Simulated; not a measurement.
Gas-phase electronic energies from the program, PBE0-D4/def2-TZVP geometries. CCSD(T)/CBS is the MP2 limit (def2-TZVPP, def2-QZVPP) plus CCSD(T) − MP2 in def2-TZVPP, frozen cores. Functionals use def2-TZVPP. B3LYP here is the variant with VWN-RPA as its local correlation; programs differ in this. HSE06 is defined as in plane-wave codes. One conformer a species, not always the lowest.

Reaction (redistribution): `F[CH2][AlH2]` + `C[SiH2]C(F)S` → `[CH3][AlH][CH2]F` + `FC([SiH3])S`

(1) Is it downhill or uphill in electronic energy at CCSD(T)/CBS, and by how much? (An estimate is asked.)

(2) What do these levels give: revPBE-D4, PBE0-D4, B3LYP-D4, HSE06-D4, CAM-B3LYP-D4, ωB97M-V, PBE, CCSD/def2-SVP, CCSD(T)/def2-SVP, MP2/def2-TZVPP, CCSD/def2-TZVPP, SCS-MP2/def2-QZVPP? (Best estimate.)

Largest T1 diagnostic among the species: 0.012.

Results:

(1) Computed: Nearly level: ΔE = +0.2 kJ/mol.

(2) The calculation gave: revPBE-D4 1.9, PBE0-D4 0.5, B3LYP-D4 0.4, HSE06-D4 0.3, CAM-B3LYP-D4 0.7, ωB97M-V 0.6, PBE -4.0, CCSD/def2-SVP 0.7, CCSD(T)/def2-SVP 0.9, MP2/def2-TZVPP 0.8, CCSD/def2-TZVPP 0.4, SCS-MP2/def2-QZVPP 0.6 kJ/mol.

The D4 term adds +4.6 kJ/mol with B3LYP and +2.6 kJ/mol with PBE0; it sums over pairs of atoms, weighted by their polarisabilities, and B3LYP, whose exchange is more repulsive, gets the larger term. From BLYP to BHLYP (50 % exact exchange), in def2-TZVPP and without D4, ΔE moves by +4.9 kJ/mol. Leaving LDA and LC-ωPBE aside and taking each functional with its dispersion term where it has one, the values, not all of them listed here, spread over 10.8 kJ/mol, from B2PLYP to B97M-V. LDA lies +3.3 kJ/mol from PBE without D4.

Wall-clock times of runs on species here (7 to 12 atoms): PBE-D4/def2-TZVPP single point (4 runs), 1.6 to 3.2 s each; CCSD(T)/def2-SVP single point (4 runs), 0.8 to 8 s each; B97M-V/def2-TZVPP single point (4 runs), 6 to 13 s each; PBE0-D4/def2-TZVP vibrational analysis (4 runs), 45 s to 3.7 min each. They ran on 2 to 4 threads of various Arm Neoverse and Intel Xeon processors (where recorded). Some hosts were shared with other jobs. The program was a development build.
